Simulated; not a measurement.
Reactions of C₂H₃ClO, SMILES `OC=CCl`.

Gas-phase electronic energies from the program, PBE0-D4/def2-TZVP geometries. CCSD(T)/CBS is the MP2 limit (def2-TZVPP, def2-QZVPP) plus CCSD(T) − MP2 in def2-TZVPP, frozen cores. This one scheme is used for every species, atoms too. Double bonds are as drawn, so ΔE can hold a change between cis and trans. DFT in def2-TZVPP. No spin–orbit coupling; open shells (•) take unrestricted orbitals. Spin–orbit coupling would lower the free atoms: a little for C, Cl, O. One conformer a species, not always the lowest.

```csv
reaction,ωB97M-V (kJ/mol),CCSD/CBS(def2) (kJ/mol),CCSD(T)/CBS(def2) (kJ/mol)
`O/C=C\Cl` + `BC` → `CB/C=C/O` + HCl,-95,-96,-96
`O/C=C\Cl` + `CC=N` → `C/C=N\C=C\Cl` + H₂O,-6,-15,-18
`O/C=C\Cl` + H–F → `O/C=C\F` + HCl,27,34,37
`O/C=C\Cl` → `CC(=O)Cl`,-85,-79,-81
`O/C=C\Cl` + CH₃OH → `CO/C=C/Cl` + H₂O,9,5,5
`O/C=C\Cl` → 2 C• + Cl• + 3 H• + O•,2723,2654,2711
`O/C=C\Cl` → `O=CCCl`,-18,-19,-16
`O/C=C\Cl` → `ClC1CO1`,66,70,71
```

Largest T1 diagnostic: 0.014, for `CC(=O)Cl`.

Wall times of runs on species here: PBE0-D4/def2-TZVP vibrational analysis (13 runs), 0.8 s to 3 min each. They ran on 2 to 4 threads of various Arm Neoverse and Intel Xeon processors (where recorded). Some shared hosts; development build.
